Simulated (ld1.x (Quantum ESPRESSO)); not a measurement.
**An odd input for ld1.x (Quantum ESPRESSO) 7.5 (Ta (Z = 73))**

Command:

```bash
ld1.x < Ta.in > Ta.out
```

Input:

```
&input
   title='Ta', zed=73., rel=1, dft='PZ', iswitch=3,
   config='[Xe] 4f14 5d3 5f-2 6s2 6p0',
   nld=4, rlderiv=4.55, eminld=-2.0, emaxld=5.0, deld=0.02
 /
 &inputp
   pseudotype=2, tm=.false., rho0=0.005, lloc=-1, rcloc=1.80,
   nlcc=.false.,
   file_pseudopw='Ta.UPF', file_wfcaegen='ae.wfc', file_wfcncgen='nc.wfc', file_beta='beta', file_chi='chi'
 /
4
6S  1  0   2.00   0.00  2.80  2.80  0.0
6P  2  1   0.00   0.00  3.85  3.85  0.0
5D  3  2   3.00   0.00  2.20  2.20  0.0
7F  4  3  -2.00   0.35  4.20  4.20  0.0
 &test
   configts(1)='5d3 6s2 6p0'
 /
```

Output:

```
Program LD1 v.7.5

 %%%%%%%%%%%%%%%%%%%%%%%%%%%%%%%%%%%%%%%%%%%%%%%%%%%%%%%%%%%%%%%%%%%%%%%%%%%%%%
     Error in routine ld1_setup (4):
     no all electron for this ps
 %%%%%%%%%%%%%%%%%%%%%%%%%%%%%%%%%%%%%%%%%%%%%%%%%%%%%%%%%%%%%%%%%%%%%%%%%%%%%%

     stopping ...
```

Problem. This input was made by a single change from one that runs to its end. What was changed?

Solution. The change: label 5F replaced by a shell that config does not hold. The program refuses the input: "ld1_setup: no all electron for this ps".
